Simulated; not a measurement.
`C=N[BH][AlH][NH2]` at its PBE0-D4/def2-TZVP geometry, where that method's forces vanish. The species carries charge 0 and has multiplicity 1.

```xyz
11

C     1.9842   -0.9021   -0.6488
N     0.7458   -0.9725   -0.7824
B    -0.5916   -1.0030   -0.8871
Al   -1.6302    0.4479    0.2775
N    -0.6524    1.5396    1.2757
H     2.5037   -1.4753    0.1219
H     2.5887   -0.2695   -1.3022
H    -1.0796   -1.8250   -1.6122
H    -3.2038    0.6726    0.3582
H     0.3534    1.5206    1.3303
H    -1.0183    2.2667    1.8690
```

**Question.** What forces (eV/Å) does PBE-D4/def2-TZVPP give on these atoms in the Gaussian-basis code of the program? (Best estimate.)

**Answer.** The calculation gave: 
```
C1   0.737  0.048  0.084
N2  -0.787 -0.036 -0.076
B3  -0.094  0.032  0.019
Al4 -0.099 -0.190 -0.169
N5  -0.076 -0.090 -0.082
H6   0.124 -0.114  0.158
H7   0.141  0.128 -0.129
H8  -0.097 -0.070 -0.065
H9  -0.097  0.018  0.009
H10  0.355  0.012  0.036
H11 -0.107  0.261  0.215
```

Wall-clock times of runs on this molecule (11 atoms): PBE-D4/def2-TZVPP single point, 2 s; PBE0-D4/def2-TZVPP single point, 2.2 s; PBE0-D4/def2-TZVP relaxation, 57 s; PBE0-D4/def2-TZVP vibrational analysis, 1.9 min. They ran on 4 threads (processor not recorded). The program was a development build.
